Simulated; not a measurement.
Input (CAM-B3LYP/def2-TZVPD):

Input:
```yaml
crystal:
  periodic: [false, false, false]
  atoms:
    - {symbol: C, position_ang: [2.92116234, 0.57709627, -0.11022527]}
    - {symbol: C, position_ang: [1.91181114, -0.43595022, 0.45540262]}
    - {symbol: C, position_ang: [0.54006170, 0.13744859, 0.58694025]}
    - {symbol: C, position_ang: [-0.49634002, 0.00854825, -0.33304323]}
    - {symbol: C, position_ang: [-0.38478875, -0.70090625, -1.51205814]}
    - {symbol: C, position_ang: [-1.82695721, 0.65586844, 0.00041042]}
    - {symbol: C, position_ang: [-2.74047486, -0.27249071, 0.80573180]}
    - {symbol: H, position_ang: [3.92052415, 0.14084575, -0.16932408]}
    - {symbol: H, position_ang: [2.97709296, 1.46668770, 0.52005099]}
    - {symbol: H, position_ang: [2.62484424, 0.89577266, -1.11061121]}
    - {symbol: H, position_ang: [2.25836809, -0.76463512, 1.44004899]}
    - {symbol: H, position_ang: [1.89984207, -1.32391323, -0.17928974]}
    - {symbol: H, position_ang: [0.35853115, 0.75674724, 1.46009709]}
    - {symbol: H, position_ang: [0.52352582, -1.21351643, -1.79405873]}
    - {symbol: H, position_ang: [-1.21664728, -0.76435679, -2.20034630]}
    - {symbol: H, position_ang: [-1.65205921, 1.57387815, 0.56661867]}
    - {symbol: H, position_ang: [-2.32990101, 0.94894082, -0.92385487]}
    - {symbol: H, position_ang: [-2.94994877, -1.18775702, 0.24899061]}
    - {symbol: H, position_ang: [-3.69174616, 0.21218109, 1.03470108]}
    - {symbol: H, position_ang: [-2.26927202, -0.55856084, 1.74802673]}
basis:
  gaussian:
    orbitals: def2-TZVPD
hamiltonian:
  xc: {name: CAM-B3LYP}
magnetization: {spin_polarized: true, initial_magnetization: 1}
output: {forces: true}
```

End of the output:

```
integrals: 0.56 GiB planned
1881 factors; their error is unknown
integrals: 0.61 GiB planned
931 factors; integrals over basis functions are off by at most 2.3e-6 eV
0.54 GiB of the device are held for the grids
3.25 GiB of device memory are held for the factors and their scratch space
mean field: 4.08 GiB planned
mean field evaluation 1: about -7457.0613 eV, gradient 4.9e1 eV
mean field evaluation 2: about -7459.3835 eV, gradient 4.3e1 eV
mean field evaluation 4: about -7468.1720 eV, gradient 2.0e0 eV
mean field evaluation 8: about -7468.1967 eV, gradient 1.6e-1 eV
mean field evaluation 16: about -7468.1342 eV, gradient 1.5e-3 eV
mean field -7468.13423139 eV, -274.4488709203 hartree, gradient 3.6e-5 eV, S^2 0.791938; 0 other end points of the search recorded, 0 dependent functions left out
the calculation of the forces begins
reference -7468.13441455 eV, -274.4488776513 hartree; 28, 27 occupied and 348, 349 virtual orbitals, 1881 factors
Total energy: -7468.13441455 eV, -274.4488776513 hartree
Atom 0 at     2.921162     0.577096    -0.110225 Å, force    -0.077361    -0.086533     0.052314 eV/Å
Atom 1 at     1.911811    -0.435950     0.455403 Å, force     0.062133     0.088207    -0.048408 eV/Å
Atom 2 at     0.540062     0.137449     0.586940 Å, force    -0.042819    -0.031267    -0.129416 eV/Å
Atom 3 at    -0.496340     0.008548    -0.333043 Å, force     0.013894    -0.034911    -0.023818 eV/Å
Atom 4 at    -0.384789    -0.700906    -1.512058 Å, force     0.005847     0.084550     0.160766 eV/Å
Atom 5 at    -1.826957     0.655868     0.000410 Å, force     0.002007    -0.099947     0.042656 eV/Å
Atom 6 at    -2.740475    -0.272491     0.805732 Å, force     0.058830     0.065854    -0.054779 eV/Å
Atom 7 at     3.920524     0.140846    -0.169324 Å, force    -0.037282     0.017662     0.002347 eV/Å
Atom 8 at     2.977093     1.466688     0.520051 Å, force     0.001212    -0.026711    -0.016706 eV/Å
Atom 9 at     2.624844     0.895773    -1.110611 Å, force     0.016609    -0.006248     0.025894 eV/Å
Atom 10 at     2.258368    -0.764635     1.440049 Å, force    -0.017471     0.012198    -0.036868 eV/Å
Atom 11 at     1.899842    -1.323913    -0.179290 Å, force    -0.000146     0.027052     0.023394 eV/Å
Atom 12 at     0.358531     0.756747     1.460097 Å, force    -0.004367    -0.008790    -0.008399 eV/Å
Atom 13 at     0.523526    -1.213516    -1.794059 Å, force    -0.008393     0.008823     0.008214 eV/Å
Atom 14 at    -1.216647    -0.764357    -2.200346 Å, force     0.002652     0.008054     0.009107 eV/Å
Atom 15 at    -1.652059     1.573878     0.566619 Å, force    -0.005858    -0.029140    -0.017477 eV/Å
Atom 16 at    -2.329901     0.948941    -0.923855 Å, force     0.016656    -0.011348     0.027714 eV/Å
Atom 17 at    -2.949949    -1.187757     0.248991 Å, force     0.000794     0.028448     0.017979 eV/Å
Atom 18 at    -3.691746     0.212181     1.034701 Å, force     0.032815    -0.016270    -0.008304 eV/Å
Atom 19 at    -2.269272    -0.558561     1.748027 Å, force    -0.019754     0.010316    -0.026211 eV/Å
Dipole moment:     0.031413     0.026212     0.056861 e Å
```

It need not be the lowest isomer of its formula.
